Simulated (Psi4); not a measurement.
Here is a job for Psi4.
```
memory 2 GB

molecule {
-1 2
C     2.31764323   -0.26575108    0.24984120
C     0.94254738   -0.15006165   -0.41144526
C    -0.02381764   -1.29657409    0.01109014
O    -1.05349575   -0.67440840    0.70285114
C    -1.12324622    0.71064637    0.21064008
O    -1.96828180    1.01699107   -0.67778709
O     0.30022959    1.01881462   -0.00897010
H     2.19966132   -0.28107632    1.33099408
H     2.92681969    0.59447649   -0.02087336
H     2.81909338   -1.17751431   -0.07441040
H     1.07334601   -0.16343727   -1.51219353
H    -0.39783032   -1.82807985   -0.88282779
H     0.47253331   -2.02510430    0.66980260
}

set {
  basis def2-tzvpd
  reference uks
}

energy('b3lyp')
print_variables()
```

What does this run give for the <S^2>, total energy?


```yaml
"<S^2>": 0.754
total_energy: -381.8355 Eh
```

A gas-phase anion may not be bound at this level; its values then depend on the basis.

These values belong to the state on which the SCF converged, which isn't shown to be the lowest.

Roughly what does it cost on one core?

roughly 110 core-seconds.
